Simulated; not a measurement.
`[CH3][InH]/[CH]=C\F` + `CCO` → `[CH3][InH][CH2]O` + `C/C=C\F`  (formal exchange of groups at the In–C bond)

Calculated with an electronic-structure code (gas phase, PBE0-D4/def2-TZVP geometries, no zero-point term in ΔE). CBS: MP2 limit from def2 TZ/QZ plus the TZ coupled-cluster correction, frozen cores. Double bonds are as drawn, so ΔE can hold a change between cis and trans. Elements past krypton have def2 core potentials. For In outer-core shells are correlated without core-valence functions, which leaves a few kJ/mol of doubt a bond. Each species was taken in one conformer, which may not be the lowest.

| species | CCSD(T)/CBS(def2) energy (Eh) |
| --- | --- |
| `[CH3][InH]/[CH]=C\F` | -407.32376 |
| `CCO` | -154.88256 |
| `[CH3][InH][CH2]O` | -345.25975 |
| `C/C=C\F` | -216.92917 |

Task: Work out ΔE.

Result: ΔE = (-345.25975) + (-216.92917) − (-407.32376) − (-154.88256) = 0.01740 Eh = +10.9 kcal/mol.

Largest T1 diagnostic among the species: 0.013.

In def2-TZVPP, CCSD(T) changes the Hartree–Fock value by −1.4 kcal/mol (the triples alone add −0.0 kcal/mol) and MP2 changes it by −0.9 kcal/mol. From PBE to PBE0 (25 % exact exchange), in def2-TZVPP and without D4, ΔE moves by +1.2 kcal/mol.

Wall times of runs on species here (9 to 11 atoms): PBE0-D4/def2-TZVPP single point (4 runs), 2.2 to 4.2 s each; CCSD(T)/def2-TZVPP single point (4 runs), 30 s to 5.1 min each. They ran on 2 to 4 threads of Arm Neoverse V1 (where recorded). Some hosts were shared, so the times are rough. The program was a development build.
